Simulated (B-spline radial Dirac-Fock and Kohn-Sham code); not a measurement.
Th⁶⁺: non-radiative channels of the 4d3/2 vacancy

System: thorium as Th⁶⁺, [Xe] 4f14 5d10 6s2 6p4.

Method: one-electron (LDA, Dirac) transition rates at Dirac-Fock energies. Computed with a radial finite-basis atomic code. Kinetic energies are configuration averages from the vacuum level; the two-hole energies are estimated from single-hole states.

| transition | kinetic energy (eV) | width (meV) | share (%) |
| --- | --- | --- | --- |
| N4-N6O2 | 36.27 | 654 | 12.7 |
| N4-N7O2 | 45.31 | 105 | 2.0 |
| N4-N6O3 | – | 829 | 16.0 |
| N4-N6O4 | 182.2 | 808 | 15.6 |
| N4-N6O5 | 189.4 | 852 | 16.5 |
| N4-N7O4 | 191.3 | 872 | 16.9 |
| N4-N6P1 | 244.7 | 163 | 3.2 |
| N4-N6P3 | 276.2 | 107 | 2.1 |
| N4-O3O4 | – | 110 | 2.1 |
| N4-O4O5 | 444.9 | 136 | 2.6 |

A dash stands for an energy that rests on an unreliable hole state.

Coster-Kronig rates are the weakest part of this model and often come out 1.5 to 2.5 times too large. The listed channels hold 90 % of the non-radiative rate. Summed by principal shells, of 5.17 eV in all: NNO 81.4 %, NOO 10.3 %, NNP 7.3 %, NOP 0.9 %.
